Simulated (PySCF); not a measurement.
Job file and geometry (Å, from GFN2-xTB) of an NMR shielding run on SMILES C(C(=C)F)[N](CC)[GaH][F], C5H10F2GaN, PySCF, GIAO PBE0/pcSseg-1 NMR shielding, non-relativistic, gas phase; density fitting, a coarse starting grid and PySCF grid level 2 are the driver's defaults:

```
$ OMP_NUM_THREADS=1 python probes_run.py task.json out

{"job": {"kind": "nmr", "xc": "PBE0", "basis": "pcSseg-1"}, "charge": 0, "multiplicity": 1}
C      3.276820     0.518522    -0.361325
C      1.975088     0.633889    -0.512152
F      1.400798     1.886590    -0.324594
C      0.953432    -0.396464    -0.857298
N     -0.318973    -0.086626    -0.237394
C     -1.305745    -1.132738    -0.426226
C     -2.610289    -0.727529     0.236360
Ga    -0.480169     1.365563     0.921525
F     -1.844544     2.434283     0.752931
H      3.762094    -0.430825    -0.487278
H      3.889820     1.367853    -0.117658
H      0.839046    -0.428916    -1.956998
H      1.334132    -1.381579    -0.542015
H     -0.944506    -2.084175     0.000691
H     -1.471785    -1.298372    -1.501460
H     -3.363668    -1.503700     0.126217
H     -2.435364    -0.550257     1.304887
H     -2.974422     0.199010    -0.209562
H      0.308431     1.624721     2.199053
```

Question: Write the output of this run.

Answer: 
```
coarse grid: 73760 points
cycle   1  E = -2374.6809144381  dE =  4.335e-01  |g| = 1.243e+00  |ddm| = 4.012e+00
cycle   2  E = -2374.3806552857  dE =  3.003e-01  |g| = 1.867e+00  |ddm| = 1.718e+00
cycle   3  E = -2374.8569032088  dE = -4.762e-01  |g| = 2.549e-01  |ddm| = 1.182e+00
cycle   4  E = -2374.8663781433  dE = -9.475e-03  |g| = 8.144e-02  |ddm| = 1.838e-01
cycle   5  E = -2374.8671237900  dE = -7.456e-04  |g| = 2.144e-02  |ddm| = 5.177e-02
cycle   6  E = -2374.8672103295  dE = -8.654e-05  |g| = 6.957e-03  |ddm| = 2.072e-02
cycle   7  E = -2374.8672196590  dE = -9.330e-06  |g| = 1.506e-03  |ddm| = 6.781e-03
final grid: 157256 points
cycle   8  E = -2374.8671971843  dE =  2.881e-07  |g| = 2.126e-03  |ddm| = 4.148e-03
cycle   9  E = -2374.8671957708  dE =  1.413e-06  |g| = 3.324e-03  |ddm| = 4.485e-03
cycle  10  E = -2374.8671981350  dE = -2.364e-06  |g| = 3.246e-04  |ddm| = 2.736e-03
cycle  11  E = -2374.8671981571  dE = -2.213e-08  |g| = 4.476e-05  |ddm| = 2.308e-04
cycle  12  E = -2374.8671981575  dE = -3.329e-10  |g| = 1.042e-05  |ddm| = 4.020e-05
converged SCF energy = -2374.8671981575

GIAO shielding tensors (ppm)
atom      isotropic    diamagn.    paramagn.     s11        s22        s33       span
  0 C       87.508     256.237    -168.729    -14.055    113.826    162.753    176.808
  1 C       10.359     255.184    -244.826    -96.408     56.747     70.737    167.145
  2 F      277.910     479.595    -201.685    184.742    283.391    365.596    180.854
  3 C      129.700     244.946    -115.245    110.278    118.726    160.097     49.818
  4 N      203.702     334.747    -131.045    153.724    207.135    250.246     96.521
  5 C      135.033     243.126    -108.093    116.679    120.619    167.801     51.122
  6 C      165.196     250.566     -85.370    148.036    165.391    182.161     34.126
  7 Ga    1484.166    2641.932   -1157.766   1265.536   1496.945   1690.018    424.482
  8 F      321.405     478.015    -156.610    211.360    374.688    378.167    166.807
  9 H       26.797      30.656      -3.859     24.483     25.202     30.706      6.224
 10 H       26.489      28.741      -2.252     23.168     24.547     31.751      8.583
 11 H       27.276      29.297      -2.021     22.986     25.432     33.409     10.423
 12 H       27.878      31.632      -3.754     24.243     26.052     33.340      9.097
 13 H       28.699      30.718      -2.020     24.161     26.803     35.133     10.972
 14 H       28.749      30.142      -1.393     24.485     26.629     35.132     10.647
 15 H       30.101      27.537       2.564     25.424     27.032     37.846     12.422
 16 H       30.671      31.143      -0.472     26.523     30.794     34.697      8.174
 17 H       29.498      30.388      -0.891     24.755     29.837     33.901      9.146
 18 H       26.653      29.822      -3.169     19.574     21.498     38.886     19.312
```

Relativistic effects, spin–orbit coupling among them, are left out; they matter for Ga and for the light atoms bonded to it.

Size and cost of the density-fitted run: 227 basis functions, 92 s wall time on 1 thread of an Arm Neoverse N1, shared host; peak memory 0.96 GiB.
